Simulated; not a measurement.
Reaction (formal exchange of groups at the Si–O bond): `[F][Zn][O][SiH3]` + `CCOCF` → `FCOC[SiH3]` + `C[O][Zn][F]`

Computed with an electronic-structure code on PBE0-D4/def2-TZVP structures; ΔE is electronic, products minus reactants. CCSD(T)/CBS adds triple-zeta CCSD(T) − MP2 to the extrapolated MP2 energy (def2 sets, frozen cores). DFT in def2-TZVPP. B3LYP here is the variant with VWN-RPA as its local correlation; programs differ in this. Scalar relativity is left out up to krypton. Each species was taken in one conformer, which may not be the lowest.

```json
{"level": "B3LYP-D4", "ΔE (kJ/mol)": "195.3"}
{"level": "ωB97X-V", "ΔE (kJ/mol)": "199.3"}
{"level": "SCS-MP2/def2-TZVPP", "ΔE (kJ/mol)": "214.7"}
{"level": "SCS-MP2/def2-QZVPP", "ΔE (kJ/mol)": "216.4"}
```

(1) What does CCSD(T)/CBS give? (Estimate.)

Largest T1 diagnostic among the species: 0.017.

Results:

(1) The program gave: +208.7 kJ/mol. The listed levels differ from it by -13.4, -9.4, 6.0, 7.7 kJ/mol.

From PBE to PBE0 (25 % exact exchange), in def2-TZVPP and without D4, ΔE moves by +13.7 kJ/mol. In def2-TZVPP, CCSD(T) changes the Hartree–Fock value by −20.2 kJ/mol (the triples alone add −3.9 kJ/mol) and MP2 by −11.9 kJ/mol.

Wall times of runs on species here (7 to 12 atoms): PBE0-D4/def2-TZVPP single point (4 runs), 1.9 to 9.6 s each on 2 to 4 threads; CCSD(T)/def2-TZVPP single point (2 runs), 2.2 to 3.9 min each on 4 threads. They ran on Arm Neoverse V1 or Arm Neoverse V2 (where recorded). Some hosts were shared with other jobs. The program was a development build.
